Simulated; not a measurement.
Basis-set extrapolation for `C[Si](C)(F)F` (PBE0-D4/def2-TZVP geometry, frozen core). Multiplicity 1, RHF reference.

```json
{"": "HF", "def2-TZVPP": "-567.351815", "def2-QZVPP": "-567.374709"}
{"": "MP2 correlation", "def2-TZVPP": "-0.972490", "def2-QZVPP": "-1.053696"}
{"": "CCSD(T) correlation", "def2-TZVPP": "-1.039086", "def2-QZVPP": "not run"}
```

Energies in hartree. Use E(X) = E(∞) + A·exp(−7.88·√X) for Hartree–Fock and E(X) = E(∞) + B·X^(−2.97) for correlation, with X = 3 and 4, and add CCSD(T) minus MP2 of the smaller set to the MP2 limit.

Q: What is the CCSD(T) energy at the basis-set limit?

A: HF limit: -567.374709 + (-0.022894) × 0.13774 = -567.37786. MP2 limit: -1.053696 + (-0.081206) × 0.74074 = -1.11385. Higher-order term: -1.039086 − (-0.972490) = -0.06660. Total: -568.55831 hartree, 439.5 kJ/mol below CCSD(T)/def2-TZVPP.

Wall-clock times of runs on this molecule (11 atoms): PBE0-D4/def2-TZVPP single point, 2.6 s; CCSD(T)/def2-TZVPP single point, 2.7 min. They ran on 4 threads of Arm Neoverse V2. The hosts were shared with other jobs. The program was a development build.
